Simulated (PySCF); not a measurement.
Ranking problems on computed properties.

Species are written as SMILES; each is one conformer at its optimised geometry, gas phase, non-relativistic unless stated. Electronic properties by PySCF.

The conformers computed, where there is a choice (atom-mapped SMILES and torsion angles):
- `[CH3:1][O:2][CH2:3][Si@H:4]1[CH2:5][S:6][SiH2:7]1`: C1–O2–C3–Si4 -178°, O2–C3–Si4–C5 -175°
- `[H]/[P:1]=[P:2]\[c:3]1[cH:4][cH:5][cH:6][cH:7][cH:8]1`: P1–P2–C3–C4 55°
- `[CH3:1]/[CH:2]=[P:3]/[N:4]([SiH3:5])[SiH3:6]`: C2–P3–N4–Si5 -141°
- `[CH3:1]/[CH:2]=[CH:3]\[S:4][SiH2:5][O:6][SiH3:7]`: C2–C3–S4–Si5 -179°, C3–S4–Si5–O6 180°, S4–Si5–O6–Si7 -4°
- `[CH2:1]=[CH:2][O:3][CH2:4][SiH2:5][S:6][SiH3:7]`: C1–C2–O3–C4 0°, C2–O3–C4–Si5 179°, O3–C4–Si5–S6 59°, C4–Si5–S6–Si7 -41°
- `[CH2:1]=[N:2][CH2:3][C:4]([F:5])=[C:6]([F:7])[F:8]`: C1–N2–C3–C4 123°, N2–C3–C4–F5 120°
- `[F:1][CH:2]([F:3])[C:4]1=[CH:5][CH2:6][N:7]1[SiH3:8]`: F1–C2–C4–C5 119°
- `[CH3:1][O:2][C:3](=[O:4])[c:5]1[cH:6][s:7][cH:8][p:9]1`: C1–O2–C3–O4 0°, O2–C3–C5–C6 180°
- `[F:1][CH:2]([F:3])/[CH:4]=[C:5]1/[CH2:6][NH:7][SiH2:8]1`: F1–C2–C4–C5 -9°

The conformers of `[SiH3]C[Si@H]1COCS1` and `C[Si@@H]1C[SiH2]OCS1` aren't listed.

Task: Rank by lowest singlet excitation, lowest first (TDDFT CAM-B3LYP/def2-SVPD at GFN2-xTB geometries).
A. `[SiH3]S[SiH2]COC=C`
B. `COC[Si@H]1CS[SiH2]1`
C. `[H]/P=P\C1=CC=CC=C1`
D. `C/C=C\S[SiH2]O[SiH3]`
E. `N(/P=C/C)([SiH3])[SiH3]`
F. `C[Si@@H]1C[SiH2]OCS1`
G. `[SiH3]C[Si@H]1COCS1`

Result: C (3.31 eV), E (4.67 eV), B (5.02 eV), D (5.13 eV), G (5.44 eV), F (5.76 eV), A (5.99 eV).

Task: By how much do the two ends of that ranking differ?

Result: By 2.68 eV, between `C=COC[SiH2]S[SiH3]` and `[H]/P=P\c1ccccc1`.

Task: Rank by smallest rotational constant, lowest first (GFN2-xTB).
A. `COC[Si@H]1CS[SiH2]1`
B. `C=NCC(F)=C(F)F`
C. `C/C=C\S[SiH2]O[SiH3]`
D. `C/C=P/N([SiH3])[SiH3]`

Result: C (0.501 GHz), A (0.621 GHz), D (0.871 GHz), B (1.097 GHz).

Task: Rank by lowest triplet excitation (Tamm–Dancoff), highest first (TDA CAM-B3LYP/def2-SVPD at GFN2-xTB geometries).
A. `COC(=O)c1cscp1`
B. `C(=C(F)F)(F)CN=C`
C. `N1([SiH3])C(=CC1)C(F)F`
D. `C/C=P/N([SiH3])[SiH3]`
E. `c1cccc(/P=P\[H])c1`
F. `C1OC[Si@@H](S1)C[SiH3]`
G. `COC[Si@H]1CS[SiH2]1`
H. `[SiH2](O[SiH3])S/C=C\C`

Result: F (5.04 eV), G (4.67 eV), B (4.16 eV), H (3.99 eV), C (3.40 eV), A (3.13 eV), D (2.67 eV), E (2.01 eV).

Task: Rank by dipole moment, highest first (CAM-B3LYP/def2-SVPD at GFN2-xTB geometries).
A. `FC(F)C1=CCN1[SiH3]`
B. `FC(F)/C=C1/CN[SiH2]1`
C. `COC(=O)c1cscp1`
D. `[SiH3]N(/P=C/C)[SiH3]`

Result: B (2.68 D), A (2.33 D), C (1.22 D), D (0.86 D).

Task: Rank by HOMO energy, lowest first (CAM-B3LYP/def2-SVPD at GFN2-xTB geometries).
A. `COC(=O)c1cscp1`
B. `C=NCC(F)=C(F)F`
C. `[SiH3]C[Si@H]1COCS1`
D. `COC[Si@H]1CS[SiH2]1`
E. `C/C=P/N([SiH3])[SiH3]`

Result: B (-8.87 eV), A (-8.40 eV), C (-8.11 eV), D (-7.91 eV), E (-7.60 eV).

Task: Rank by static isotropic polarisability, highest first (CAM-B3LYP/def2-SVPD at GFN2-xTB geometries).
A. `COC(=O)c1cscp1`
B. `COC[Si@H]1CS[SiH2]1`
C. `C/C=P/N([SiH3])[SiH3]`
D. `[H]/P=P\c1ccccc1`
E. `FC(F)C1=CCN1[SiH3]`

Result: D (121.3 au), B (114.8 au), C (110.3 au), A (106.8 au), E (81.4 au).

Timing: 11 timed runs behind this (TDDFT CAM-B3LYP/def2-SVPD; inputs of 12 to 17 atoms) took 28 s to 2.9 min of wall time each (median 2 min), on one thread of various AMD EPYC, Arm Neoverse and Intel Xeon processors (where recorded). Some hosts were shared, so the times are rough.
